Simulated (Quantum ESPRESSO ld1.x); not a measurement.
Question: The aim is neutral berkelium in [Rn] 5f9 7s2. What will ld1.x (Quantum ESPRESSO 7.5) do with this input?

```
 &input
    zed=97.0,
    iswitch=1,
    rel=1,
    dft='PZ',
    config='[Rn] 5f9 7s2',
    beta=0.001,
    prefix='ld1',
    max_out_wfc=37,
    file_charge='ld1.rho',
 /
```

Answer: Not converged. So little new potential is mixed in that the limit of 200 iterations comes first; the energy is off by +11.4 hartree.

Output (excerpt):

```
     Program LD1 v.7.5 starts

     Message from routine scf:
     warning: convergence not achieved
     --------------------------- All-electron run ----------------------------

     scalar relativistic calculation

     atomic number is 97.00
     dft =PZ   lsd =0 sic =0 latt =0  beta=0.00 tr2=1.0E-14
     Exchange-correlation= PZ
                           (   1   1   0   0   0   0   0)
     mesh =2149 r(mesh) = 100.41273 a.u. xmin = -8.00 dx = 0.00800
     1 Ry =  13.60569312 eV, c = 137.03599908

     n l     nl                  e(Ry)          e(Ha)          e(eV)
     1 0     1S 1( 2.00)     -9722.3617     -4861.1809   -132279.4703
     2 0     2S 1( 2.00)     -1855.7252      -927.8626    -25248.4271
     2 1     2P 1( 6.00)     -1509.4376      -754.7188    -20536.9442
     3 0     3S 1( 2.00)      -476.3128      -238.1564     -6480.5658
     3 1     3P 1( 6.00)      -381.4915      -190.7458     -5190.4568
     4 0     4S 1( 2.00)      -124.8948       -62.4474     -1699.2809
     4 1     4P 1( 6.00)       -94.0157       -47.0078     -1279.1482
     3 2     3D 1(10.00)      -306.3561      -153.1780     -4168.1866
     5 0     5S 1( 2.00)       -28.2586       -14.1293      -384.4777
     5 1     5P 1( 6.00)       -18.4345        -9.2172      -250.8141
     4 2     4D 1(10.00)       -65.4440       -32.7220      -890.4112
     6 0     6S 1( 2.00)        -3.9099        -1.9549       -53.1963
     5 2     5D 1(10.00)        -8.8081        -4.4041      -119.8404
     4 3     4F 1(14.00)       -35.9795       -17.9898      -489.5266
     6 1     6P 1( 6.00)        -1.6600        -0.8300       -22.5861
     5 3     5F 1( 9.00)        -0.1640        -0.0820        -2.2319
     7 0     7S 1( 2.00)        -0.2806        -0.1403        -3.8172

     final scf error:  2.7E-02 reached in 201 iterations

     Etot =  -64100.836154 Ry,  -32050.418077 Ha, -872136.305635 eV

     Ekin =   77456.383713 Ry,   38728.191857 Ha, 1053847.787219 eV
     Encl = -164215.093102 Ry,  -82107.546551 Ha,-2234260.162916 eV
     Eh   =   23667.109415 Ry,   11833.554708 Ha,  322007.427811 eV
     Exc  =   -1009.236180 Ry,    -504.618090 Ha,  -13731.357750 eV
```

Run on one thread of a shared host, so times are rough (Intel(R) Xeon(R) Processor @ 2.60GHz): 2.3 s of CPU time, 2.4 s wall, 201 iterations on 2149 mesh points.
